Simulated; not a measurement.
The numbers below are computed, except where a source is named.
All-electron atom: Ra3+ in [Hg] 6p5 (the NIST ground configuration).

Code: a radial shooting solver on a logarithmic mesh with Libxc functionals. Model: non-relativistic Kohn-Sham, PBEsol, spin-polarised, spherical densities, point nucleus; open shells are filled with parallel spins first (spin-orbit coupling, left out, can overturn this in heavy ions); relativity is left out, which matters for an element this heavy.

Energy parts (hartree):
total: -23091.4883
kinetic: 23086.1858
electron-nucleus: -54750.0449
Hartree: 8971.9323
exchange-correlation: -399.5615

Orbitals (lengths in bohr, moments of r in powers of bohr; r(max) is where P^2 peaks):
| orbital | occ. | eigenvalue (hartree) | <1/r> | r(max) | <r^2> |
|---|---|---|---|---|---|
| 1s up | 1 | -3364.784 | 87.43 | 0.01141 | 0.0003949 |
| 1s down | 1 | -3364.782 | 87.43 | 0.01141 | 0.0003949 |
| 2s up | 1 | -578.1109 | 20.69 | 0.06184 | 0.006086 |
| 2s down | 1 | -578.1103 | 20.69 | 0.06184 | 0.006086 |
| 2p up | 3 | -558.4186 | 20.73 | 0.04788 | 0.004474 |
| 2p down | 3 | -558.4177 | 20.73 | 0.04788 | 0.004474 |
| 3s up | 1 | -143.5243 | 8.106 | 0.1677 | 0.03697 |
| 3s down | 1 | -143.5236 | 8.106 | 0.1677 | 0.03697 |
| 3p up | 3 | -133.9871 | 8.069 | 0.1573 | 0.03380 |
| 3p down | 3 | -133.9862 | 8.069 | 0.1573 | 0.03380 |
| 3d up | 5 | -116.1594 | 8.015 | 0.1228 | 0.02570 |
| 3d down | 5 | -116.1586 | 8.015 | 0.1228 | 0.02570 |
| 4s up | 1 | -35.41101 | 3.631 | 0.3682 | 0.1695 |
| 4s down | 1 | -35.40974 | 3.631 | 0.3682 | 0.1695 |
| 4p up | 3 | -31.09373 | 3.552 | 0.3654 | 0.1711 |
| 4p down | 3 | -31.09237 | 3.552 | 0.3654 | 0.1711 |
| 4d up | 5 | -23.06842 | 3.393 | 0.3539 | 0.1725 |
| 4d down | 5 | -23.06700 | 3.393 | 0.3539 | 0.1725 |
| 4f up | 7 | -12.03110 | 3.131 | 0.3042 | 0.1701 |
| 4f down | 7 | -12.02964 | 3.132 | 0.3042 | 0.1701 |
| 5s up | 1 | -7.99546 | 1.641 | 0.7722 | 0.7513 |
| 5s down | 1 | -7.99218 | 1.641 | 0.7723 | 0.7511 |
| 5p up | 3 | -6.40028 | 1.548 | 0.8010 | 0.8337 |
| 5p down | 3 | -6.39681 | 1.548 | 0.8010 | 0.8331 |
| 5d up | 5 | -3.66787 | 1.334 | 0.8779 | 1.099 |
| 5d down | 5 | -3.66272 | 1.335 | 0.8778 | 1.096 |
| 6s up | 1 | -1.86160 | 0.6988 | 1.691 | 3.749 |
| 6s down | 1 | -1.83529 | 0.7002 | 1.688 | 3.746 |
| 6p up | 3 | -1.42553 | 0.6225 | 1.861 | 4.671 |
| 6p down | 2 | -1.39858 | 0.6222 | 1.859 | 4.691 |

The highest occupied level is 6p down at -38.057 eV. The density falls to 0.001 e/bohr^3 at r = 3.81 bohr. Spin moment in Bohr magnetons: 1. The spin density at the nucleus is -0.4801 e/bohr^3 (1s -0.0813, 2s 0.0114, 3s 0.0173, 4s -0.0089, 5s 0.0308, 6s -0.4495). For comparison, the ionisation energy in NIST's Atomic Spectra Database is 41 eV (theoretical). In exact Kohn-Sham theory the highest level is minus the ionisation energy, but local and semilocal functionals leave it too shallow, through self-interaction and a potential that decays too fast; potentials with the right tail come closer. Summed over all electrons, <r^2> = 54.42 bohr^2, which gives a Langevin (diamagnetic) susceptibility term of -43.1 x 10^-6 cm^3/mol. The electron density at the nucleus is 4.908e+05 e/bohr^3.

The calculation behind this took 0.17 s of wall time on one thread (processor not recorded).
